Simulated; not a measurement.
[Fe(1,2-C2B9H11)2]2- (C₄H₂₂B₁₈Fe²⁻), relaxed as a singlet with RKS r2SCAN-D4/def2-SVP, starting from the GFN1-xTB (ALPB water) geometry. Force threshold 0.03 eV/Å.

Single mean-field runs in def2-SVP are fitted with def2-universal-jkfit. A multiply charged anion in the gas phase is held together partly by the finite basis. Removing one electron lowers the energy by 0.21 eV at PBE0-D4/def2-TZVP, so it isn't bound. The restricted singlet is unstable towards broken spin symmetry in Hartree–Fock (as tested in another run); at r2SCAN-D4/def2-SVP this wasn't settled. The highest occupied level of the charge -2 singlet lies above zero (up to 2.02 eV). Energy differences disagree on whether the electron is bound (positive means bound): -0.08 eV (vertical, against the charge -1 doublet, at LC-ωPBE (ω = 0.30 bohr⁻¹)/def2-SVP), but 0.07 eV at PBE-D4/def2-TZVP.

Start:

```xyz
45

Fe    0.000    0.000    0.000
C     1.959   -0.197   -0.577
B    -0.259   -0.207   -2.115
B     2.404   -1.345   -3.045
B     1.255    0.074   -3.198
B     2.684    0.147   -2.097
B     1.528   -2.517   -1.877
C     1.104    0.621   -1.613
B     2.845   -1.449   -1.270
B    -0.141   -1.769   -1.281
B     1.290   -1.692   -0.236
B     0.547   -1.577   -3.067
H     2.514    0.399    0.187
H    -1.240    0.397   -2.627
H     3.133   -1.726   -3.947
H     1.183    0.879   -4.129
H     3.550    1.017   -2.125
H     1.685   -3.755   -1.981
H     1.122    1.732   -1.500
H     3.937   -1.760   -0.789
H    -1.088   -2.624   -1.177
H     1.596   -2.321    0.812
H    -0.014   -2.126   -4.043
C    -1.105   -0.622    1.613
B    -1.290    1.692    0.236
B    -2.404    1.345    3.045
B    -2.845    1.450    1.270
B    -2.684   -0.146    2.097
B    -0.547    1.576    3.068
C    -1.959    0.197    0.577
B    -1.256   -0.074    3.198
B     0.142    1.769    1.282
B     0.259    0.207    2.115
B    -1.527    2.517    1.878
H    -1.122   -1.732    1.500
H    -1.595    2.322   -0.812
H    -3.133    1.726    3.947
H    -3.937    1.761    0.788
H    -3.551   -1.016    2.124
H     0.015    2.124    4.043
H    -2.513   -0.398   -0.187
H    -1.184   -0.880    4.128
H     1.088    2.624    1.178
H     1.240   -0.397    2.627
H    -1.684    3.755    1.982
```

Task: Estimate the energy that the relaxation releases and the steps that it takes.

Result: 128.9 kJ/mol, in 5 steps; 31 s on 2 threads of AMD EPYC 7R13 on a shared host and a share (18 GiB) of an NVIDIA H100 80GB HBM3. No frequencies were taken in this run, so the end may be a saddle point.

Task: Does the start keep its bonding and symmetry?

Result: By distances, no bond broke or formed. The bond that changes most is B10–B12, from 1.92 to 1.80 Å (atoms count from 1). Point group C2h at the start, C2h at the end, both within 0.05 Å.

Task: Predict the relaxed structure.

Result: 
```xyz
45

Fe    0.002    0.001    0.001
C     1.966   -0.089   -0.461
B    -0.252   -0.146   -2.074
B     2.262   -1.331   -2.920
B     1.210    0.093   -3.095
B     2.618    0.157   -2.035
B     1.455   -2.451   -1.785
C     1.085    0.754   -1.526
B     2.765   -1.396   -1.214
B    -0.114   -1.730   -1.270
B     1.302   -1.633   -0.194
B     0.486   -1.523   -2.957
H     2.541    0.470    0.280
H    -1.237    0.404   -2.513
H     3.002   -1.687   -3.813
H     1.183    0.840   -4.046
H     3.528    0.938   -2.170
H     1.628   -3.650   -1.869
H     1.107    1.844   -1.456
H     3.858   -1.721   -0.812
H    -1.055   -2.488   -1.093
H     1.526   -2.240    0.829
H    -0.063   -2.031   -3.914
C    -1.083   -0.754    1.527
B    -1.297    1.634    0.195
B    -2.266    1.330    2.917
B    -2.763    1.395    1.209
B    -2.617   -0.159    2.031
B    -0.491    1.524    2.961
C    -1.961    0.089    0.459
B    -1.213   -0.093    3.095
B     0.116    1.731    1.275
B     0.252    0.147    2.078
B    -1.456    2.451    1.786
H    -1.103   -1.844    1.456
H    -1.519    2.241   -0.829
H    -3.009    1.685    3.808
H    -3.855    1.719    0.803
H    -3.527   -0.940    2.161
H     0.055    2.032    3.919
H    -2.534   -0.471   -0.284
H    -1.190   -0.840    4.046
H     1.055    2.491    1.102
H     1.235   -0.403    2.521
H    -1.630    3.650    1.869
```
Bond lengths: 36 × B–B 1.76 to 1.80 Å; 12 × B–C 1.70 to 1.72 Å; 6 × B–Fe 2.10 to 2.15 Å; 4 × C–Fe 2.02 Å; 2 × C–C 1.62 Å; 18 × B–H 1.21 to 1.22 Å; 4 × C–H 1.09 Å.
